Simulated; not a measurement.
The numbers below are computed, except where a source is named.
Species: Ac II. Configuration: [Rn] 7s2. Code: a radial shooting solver on a logarithmic mesh with Libxc functionals. Model: Dirac Kohn-Sham, PBEsol, spin-unpolarised, spherical densities, finite nucleus; Fermi nuclear charge, rms radius 5.6697 fm.

Normalised radial functions P(r) = r R(r) (large component), r in bohr:

```
   r/bohr * 5p3/2, o 6p1/2, + 6p3/2 (the largest magnitude, 1.29, reaches the edge; | marks zero, & curves that meet)
 0.001245                             &
 0.001462                             &
 0.001715                             &
 0.002013                             &
 0.002343                             &
  0.00275                             &
 0.003227                             &o
 0.003787                             +&
 0.004444                             +&
 0.005215                             +&
 0.006071                             |&
 0.007124                             |&*
  0.00836                             |+&
 0.009811                             |+o*
  0.01151                             |+o*
  0.01351                             | & *
  0.01573                             | +o *
  0.01846                             | +o  *
  0.02166                             |  &   *
  0.02542                             |  &   *
  0.02983                             |  &    *
  0.03473                             |  &    *
  0.04075                             | o+   *
  0.04782                             |o+   *
  0.05612                             o+ *
  0.06586                           o &
  0.07728                         *o+ |
  0.08997                     *   o+  |
   0.1056                   *    o+   |
   0.1239                  *      &   |
   0.1454                    *     +o |
   0.1706                          * +|o
   0.2002                             | + &
   0.2331                             |   + o    *
   0.2735                             |     &        *
    0.321                             |    o+        *
   0.3767                             o  +     *
   0.4421                         o  &|
   0.5146                  *  o +     |
   0.6039        *          o+        |
   0.7087  *                 +o       |
   0.8317  *                    +  o  |
    0.976      *                      +    o
    1.145             *               |      +    o
    1.333                   *         |           +   o
    1.565                        *    |               + o
    1.836                           * |                +o
    2.155                            *|             o +
    2.529                             *         o  +
    2.968                             *      o +
    3.455                             *   o +
    4.054                             * o+
    4.758                             *&
    5.583                             &+
    6.552                             &
    7.689                             &
    8.951                             &
     10.5                             &
    12.33                             &
```

5p3/2: eigenvalue -170.75 eV, 3 radial nodes at r = 0.0651, 0.184, 0.439 bohr, <r> = 0.828 bohr, 90 % of the charge inside 1.18 bohr. 6p1/2: eigenvalue -32.109 eV, 4 radial nodes at r = 0.0553, 0.163, 0.383, 0.883 bohr, <r> = 1.80 bohr, 90 % of the charge inside 2.58 bohr. 6p3/2: eigenvalue -25.253 eV, 4 radial nodes at r = 0.0649, 0.183, 0.423, 0.979 bohr, <r> = 2.03 bohr, 90 % of the charge inside 2.92 bohr.

Time and hardware: the run behind this took 0.2 s of wall time on one thread (processor not recorded).
